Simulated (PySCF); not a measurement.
**How a change of structure moves an absorption spectrum**

Method: PySCF, TDDFT B3LYP/def2-SVPD, vertical, gas phase, core orbitals frozen in the response, def2 core potentials past Kr. Geometries: PBE0-D3(BJ)/def2-SVP; one conformer of each isolated species. Triplets are in the Tamm–Dancoff approximation. Atoms past krypton carry core potentials; spin–orbit coupling is left out.

Parent: `[Cl][Zr]([Cl])([Cl])[Cl]`, with lowest singlet excitation energy 5.34 eV, S1–T1 gap 0.21 eV, LUMO energy -3.03 eV, HOMO energy -9.50 eV. Its spectrum: 232 nm (f 0.000 summed over 2 states); 232 nm (f 0.000); 224 nm (f 0.075 summed over 3 states); 213 nm (f 0.000 summed over 3 states) [of 10 roots; the last level is left out, as the window may have cut its degenerate partner].

Shifts from the parent:

```json
{"change": "ligand (all four): Cl to NH2", "SMILES": "[NH2][Zr]([NH2])([NH2])[NH2]", "Δ S1 (eV)": "-0.24", "Δ S1−T1 (eV)": "-0.04", "Δ LUMO (eV)": "+2.68", "Δ HOMO (eV)": "+2.97"}
{"change": "ligand (all four): Cl to NCS", "SMILES": "S=C=[N][Zr]([N]=C=S)([N]=C=S)[N]=C=S", "Δ S1 (eV)": "-1.83", "Δ S1−T1 (eV)": "-0.01", "Δ LUMO (eV)": "-0.27", "Δ HOMO (eV)": "+1.87"}
{"change": "ligand (all four): Cl to F", "SMILES": "[F][Zr]([F])([F])[F]", "Δ S1 (eV)": "+3.44", "Δ S1−T1 (eV)": "+0.13", "Δ LUMO (eV)": "+1.29", "Δ HOMO (eV)": "-2.54"}
{"change": "ligand (all four): Cl to I", "SMILES": "[I][Zr]([I])([I])[I]", "Δ S1 (eV)": "-1.82", "Δ S1−T1 (eV)": "-0.05", "Δ LUMO (eV)": "-0.16", "Δ HOMO (eV)": "+1.86"}
{"change": "ligand (all four): Cl to H", "SMILES": "[H][Zr]([H])([H])[H]", "Δ S1 (eV)": "-1.39", "Δ S1−T1 (eV)": "+0.08", "Δ LUMO (eV)": "+0.32", "Δ HOMO (eV)": "+1.20"}
```

Question: Predict the same shifts for this change: ligand (all four): Cl to Me (`[CH3][Zr]([CH3])([CH3])[CH3]`).

Answer: Δ lowest singlet excitation energy -0.69 eV, Δ S1–T1 gap +0.02 eV, Δ LUMO energy +2.04 eV, Δ HOMO energy +2.31 eV. Spectrum: 267 nm (f 0.000 summed over 3 states); 255 nm (f 0.000 summed over 3 states); 229 nm (f 0.000 summed over 2 states) [of 10 roots; the last level is left out, as the window may have cut its degenerate partner]. S1 falls most with ligand (all four): Cl to NCS and ligand (all four): Cl to I (-1.83 eV), and it rises most with ligand (all four): Cl to F (+3.44 eV). S1 is simply the lowest singlet of each species and needn't be the same kind of state throughout. Over these 6 changes the shifts of S1 and of the HOMO–LUMO gap correlate with r = 0.99.

Lowest levels of each derivative:
- `[CH3][Zr]([CH3])([CH3])[CH3]`: 4.65 eV (f 0.000 summed over 3 states); 4.86 eV (f 0.000 summed over 3 states); 5.41 eV (f 0.000 summed over 2 states) [of 10 roots; the last level is left out, as the window may have cut its degenerate partner]
- `[NH2][Zr]([NH2])([NH2])[NH2]`: 5.09 eV (f 0.004); 5.11 eV (f 0.003); 5.33 eV (f 0.032)
- `S=C=[N][Zr]([N]=C=S)([N]=C=S)[N]=C=S`: 3.51 eV (f 0.000 summed over 3 states); 3.66 eV (f 0.088 summed over 3 states); 3.76 eV (f 0.000 summed over 3 states) [of 10 roots; the last level is left out, as the window may have cut its degenerate partner]
- `[F][Zr]([F])([F])[F]`: 8.77 eV (f 0.000 summed over 3 states); 8.85 eV (f 0.005 summed over 6 states) [of 10 roots; the last level is left out, as the window may have cut its degenerate partner]
- `[I][Zr]([I])([I])[I]`: 3.51 eV (f 0.000 summed over 3 states); 3.69 eV (f 0.086 summed over 3 states); 4.09 eV (f 0.000)
- `[H][Zr]([H])([H])[H]`: 3.94 eV (f 0.000 summed over 3 states); 4.21 eV (f 0.010 summed over 3 states); 5.00 eV (f 0.000 summed over 2 states) [of 10 roots; the last level is left out, as the window may have cut its degenerate partner]

Time and hardware: 7 timed runs behind this (TDDFT B3LYP/def2-SVPD; inputs of 5 to 17 atoms) took 5.4 s to 7.5 min of wall time each (median 97 s), on one thread of various AMD EPYC and Intel Xeon processors (where recorded). Some hosts were shared with other jobs, which can slow a run.
